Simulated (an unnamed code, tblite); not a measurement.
Removing and adding an electron: Mo(CtBu)(OH)3 (C5H12MoO3). The state is a singlet with charge 0. Geometry: PBE-D4/def2-SVP. The unnamed code, gas phase; energy differences of separate SCF runs; the oxidised species was run as a doublet alone; the reduced species was run as a doublet alone.

```xyz
21

Mo    0.7484    1.3426    1.6178
C     0.1597    0.2942    0.3698
C    -0.3150   -0.5864   -0.7358
C    -1.8436   -0.7771   -0.6115
C     0.0258    0.0929   -2.0824
C     0.4011   -1.9519   -0.6319
H    -2.1084   -1.2607    0.3509
H    -2.2194   -1.4217   -1.4342
H    -2.3688    0.1973   -0.6647
H    -0.3177   -0.5399   -2.9281
H     1.1190    0.2447   -2.1811
H    -0.4658    1.0825   -2.1625
H     0.1703   -2.4502    0.3313
H     1.5002   -1.8267   -0.6968
H     0.0747   -2.6209   -1.4564
O     0.3314    3.0671    0.8782
H     0.5434    3.7893    1.5077
O     2.6029    0.8406    1.6762
H     3.0769    1.3008    2.4016
O    -0.2127    0.9354    3.2081
H    -0.9024    0.2482    3.2437
```

In the def2 sets Mo takes a core potential; there is no spin–orbit coupling. The xTB rows come from tblite. HOMO above LUMO, or a gap near zero within one spin, warns that the state may not be the lowest or that an electron is smeared out.

```json
{"level": "PBE-D4/def2-SVP", "−HOMO (eV)": "5.19", "vertical IE (eV)": "–", "−LUMO (eV)": "1.61", "vertical EA (eV)": "-0.75", "HOMO–LUMO gap (eV)": "3.58", "IE − EA (eV)": "–", "remarks": "HOMO above zero (-1 doublet), gap within one spin near zero (-1 doublet), restricted SCF unstable in HF (singlet)"}
{"level": "PBE0-D4/def2-SVP", "−HOMO (eV)": "6.50", "vertical IE (eV)": "–", "−LUMO (eV)": "0.78", "vertical EA (eV)": "-0.82", "HOMO–LUMO gap (eV)": "5.73", "IE − EA (eV)": "–", "remarks": "HOMO above zero (-1 doublet), restricted SCF unstable in HF (singlet)"}
{"level": "PBE0-D4/def2-TZVP", "−HOMO (eV)": "6.59", "vertical IE (eV)": "8.39", "−LUMO (eV)": "0.90", "vertical EA (eV)": "–", "HOMO–LUMO gap (eV)": "5.69", "IE − EA (eV)": "–", "remarks": "restricted SCF unstable in HF (singlet)"}
```

(1) Estimate the rows for GFN1-xTB, GFN2-xTB, PBE-D4/def2-TZVP.

Results:

(1) 
```csv
level,−HOMO (eV),vertical IE (eV),−LUMO (eV),vertical EA (eV),HOMO–LUMO gap (eV),IE − EA (eV),remarks
GFN1-xTB,10.60,13.29,7.30,4.54,3.30,8.75,–
GFN2-xTB,9.03,11.98,6.75,3.80,2.28,8.19,–
PBE-D4/def2-TZVP,5.34,8.11,1.79,–,3.55,–,restricted SCF unstable in HF (singlet)
```

   A HOMO above zero means that the electron is unbound at that level or that self-interaction error raises the level; the energy of removing that electron tells which. Raw xTB energy differences between charge states are shifted by several eV; the methods need an empirical correction for them. Sets without diffuse functions give affinities that are too small. A negative affinity means that the extra electron isn't bound; its size then hangs on the basis.

Wall-clock times with 21 atoms in the input: PBE-D4/def2-TZVP single point in the unnamed code (2 runs), 12 to 23 s each on 4 threads; PBE-D4/def2-SVP single point in the unnamed code (2 runs), 6 to 40 s each on 4 threads; PBE0-D4/def2-SVP single point in the unnamed code (2 runs), 9 to 77 s each on 4 threads; PBE0-D4/def2-TZVP single point in the unnamed code (2 runs), 30 s to 3.7 min each on 4 threads. They ran on Arm Neoverse N1. The times give a sense of scale, and aren't a controlled comparison. The hosts were shared, and the unnamed code was a development build.
